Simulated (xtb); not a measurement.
xtb input (GFN2-xTB):

```bash
xtb mol.xyz --gfn 2 --sp --chrg -1 --uhf 2
```
mol.xyz:
```
2

Nb    -0.00000000    -0.00000000    -0.27558383
O      0.00000000     0.00000000     1.41236713
```

Output:

```
-----------------------------------------------------------
     |                   =====================                   |
     |                           x T B                           |
     |                   =====================                   |
     |                         S. Grimme                         |
     |          Mulliken Center for Theoretical Chemistry        |
     |                    University of Bonn                     |
      -----------------------------------------------------------

   xtb is free software: you can redistribute it and/or modify it under
   the terms of the GNU Lesser General Public License as published by
   the Free Software Foundation, either version 3 of the License, or
   (at your option) any later version.

   xtb is distributed in the hope that it will be useful,
   but WITHOUT ANY WARRANTY; without even the implied warranty of
   MERCHANTABILITY or FITNESS FOR A PARTICULAR PURPOSE.  See the
   GNU Lesser General Public License for more details.

   Cite this work as:
   * C. Bannwarth, E. Caldeweyher, S. Ehlert, A. Hansen, P. Pracht,
     J. Seibert, S. Spicher, S. Grimme, WIREs Comput. Mol. Sci., 2020, 11,
     e01493. DOI: 10.1002/wcms.1493

   for GFN2-xTB:
   * C. Bannwarth, S. Ehlert and S. Grimme., J. Chem. Theory Comput., 2019,
     15, 1652-1671. DOI: 10.1021/acs.jctc.8b01176
   for GFN1-xTB:
   * S. Grimme, C. Bannwarth, P. Shushkov, J. Chem. Theory Comput., 2017,
     13, 1989-2009. DOI: 10.1021/acs.jctc.7b00118
   for GFN0-xTB:
   * P. Pracht, E. Caldeweyher, S. Ehlert, S. Grimme, ChemRxiv, 2019, preprint.
     DOI: 10.26434/chemrxiv.8326202.v1
   for GFN-FF:
   * S. Spicher and S. Grimme, Angew. Chem. Int. Ed., 2020, 59, 15665-15673.
     DOI: 10.1002/anie.202004239

   for ALPB and GBSA implicit solvation:
   * S. Ehlert, M. Stahn, S. Spicher, S. Grimme, J. Chem. Theory Comput.,
     2021, 17, 4250-4261. DOI: 10.1021/acs.jctc.1c00471

   for ddCOSMO and CPCM-X implicit solvation:
   * M. Stahn, S. Ehlert, S. Grimme, J. Phys. Chem. A,
     2023, XX, XXXX-XXXX. DOI: 10.1021/acs.jpca.3c04382

   for DFT-D4:
   * E. Caldeweyher, C. Bannwarth and S. Grimme, J. Chem. Phys., 2017,
     147, 034112. DOI: 10.1063/1.4993215
   * E. Caldeweyher, S. Ehlert, A. Hansen, H. Neugebauer, S. Spicher,
     C. Bannwarth and S. Grimme, J. Chem. Phys., 2019, 150, 154122.
     DOI: 10.1063/1.5090222
   * E. Caldeweyher, J.-M. Mewes, S. Ehlert and S. Grimme, Phys. Chem. Chem. Phys.
     2020, 22, 8499-8512. DOI: 10.1039/D0CP00502A

   for sTDA-xTB:
   * S. Grimme and C. Bannwarth, J. Chem. Phys., 2016, 145, 054103.
     DOI: 10.1063/1.4959605

   in the mass-spec context:
   * V. Asgeirsson, C. Bauer and S. Grimme, Chem. Sci., 2017, 8, 4879.
[...]
         5        2.0000            0.0046578               0.1267
         6        1.0000            0.0420850               1.1452
         7        1.0000            0.0420850               1.1452 (HOMO)
         8                          0.0850858               2.3153 (LUMO)
         9                          0.0850858               2.3153
        10                          0.1619223               4.4061
        11                          0.4293512              11.6832
        12                          0.4293512              11.6832
        13                          0.7012005              19.0806
      -------------------------------------------------------------
                  HL-Gap            0.0430008 Eh            1.1701 eV
             Fermi-level            0.0433138 Eh            1.1786 eV

 transition dipole moment (au) for excitation:           6           7
     X       Y       Z
  -0.0000   0.0000   0.0000  total (au/Debye):    0.000   0.000
 dE (eV)             :    0.000
 oscillator strength :  0.12710E-46

 SCC (total)                   0 d,  0 h,  0 min,  0.012 sec
 SCC setup                      ...        0 min,  0.000 sec (  1.449%)
 Dispersion                     ...        0 min,  0.000 sec (  0.945%)
 classical contributions        ...        0 min,  0.000 sec (  0.346%)
 integral evaluation            ...        0 min,  0.000 sec (  3.706%)
 iterations                     ...        0 min,  0.010 sec ( 82.924%)
 molecular gradient             ...        0 min,  0.000 sec (  3.872%)
 printout                       ...        0 min,  0.001 sec (  6.534%)

         :::::::::::::::::::::::::::::::::::::::::::::::::::::
         ::                     SUMMARY                     ::
         :::::::::::::::::::::::::::::::::::::::::::::::::::::
         :: total energy              -6.038170391994 Eh    ::
         :: gradient norm              0.049750968286 Eh/a0 ::
         :: HOMO-LUMO gap              1.170110116098 eV    ::
         ::.................................................::
         :: SCC energy                -6.060883213522 Eh    ::
         :: -> isotropic ES            0.223062494916 Eh    ::
         :: -> anisotropic ES          0.001971690329 Eh    ::
         :: -> anisotropic XC          0.007630015867 Eh    ::
         :: -> dispersion             -0.001112645761 Eh    ::
         :: repulsion energy           0.022712821528 Eh    ::
         :: add. restraining           0.000000000000 Eh    ::
         :: total charge              -1.000000000104 e     ::
         :::::::::::::::::::::::::::::::::::::::::::::::::::::

           -------------------------------------------------
          |                Property Printout                |
           -------------------------------------------------

    * Orbital Energies and Occupations

         #    Occupation            Energy/Eh            Energy/eV
      -------------------------------------------------------------
         1        2.0000           -0.3333558              -9.0711
         2        2.0000           -0.1086829              -2.9574
         3        2.0000           -0.1057517              -2.8777
         4        2.0000           -0.1057517              -2.8777
         5        2.0000            0.0046578               0.1267
         6        1.0000            0.0420850               1.1452
         7        1.0000            0.0420850               1.1452 (HOMO)
         8                          0.0850858               2.3153 (LUMO)
         9                          0.0850858               2.3153
        10                          0.1619223               4.4061
        11                          0.4293512              11.6832
        12                          0.4293512              11.6832
        13                          0.7012005              19.0806
      -------------------------------------------------------------
                  HL-Gap            0.0430008 Eh            1.1701 eV
             Fermi-level            0.0433138 Eh            1.1786 eV

     #   Z          covCN         q      C6AA      α(0)
     1  41 Nb       0.734    -0.265  1543.642   112.530
     2   8 O        0.734    -0.735    29.757     7.310

 Mol. C6AA /au·bohr⁶  :       1921.500673
 Mol. C8AA /au·bohr⁸  :     219378.384785
Note: The following floating-point exceptions are signalling: IEEE_UNDERFLOW_FLAG IEEE_DENORMAL
normal termination of xtb
 Mol. α(0) /au        :        119.839715

Wiberg/Mayer (AO) data.
largest (>0.10) Wiberg bond orders for each atom

 ---------------------------------------------------------------------------
     #   Z sym  total        # sym  WBO       # sym  WBO       # sym  WBO
 ---------------------------------------------------------------------------
     1  41 Nb   2.091 --     2 O    2.091
     2   8 O    2.091 --     1 Nb   2.091
 ---------------------------------------------------------------------------

Topologies differ in total number of bonds
Writing topology from bond orders to xtbtopo.mol

molecular dipole:
                 x           y           z       tot (Debye)
 q only:        0.000       0.000      -1.823
   full:       -0.000      -0.000      -3.348       8.509
molecular quadrupole (traceless):
                xx          xy          yy          xz          yz          zz
 q only:        2.653       0.000       2.653       0.000       0.000      -5.306
  q+dip:        1.674       0.000       1.674      -0.000      -0.000      -3.348
   full:       -0.761      -0.000      -0.761      -0.000      -0.000       1.522

           -------------------------------------------------
          | TOTAL ENERGY               -6.038170391994 Eh   |
          | GRADIENT NORM               0.049750968286 Eh/α |
          | HOMO-LUMO GAP               1.170110116098 eV   |
           -------------------------------------------------

------------------------------------------------------------------------
------------------------------------------------------------------------
 total:
 SCF:
```
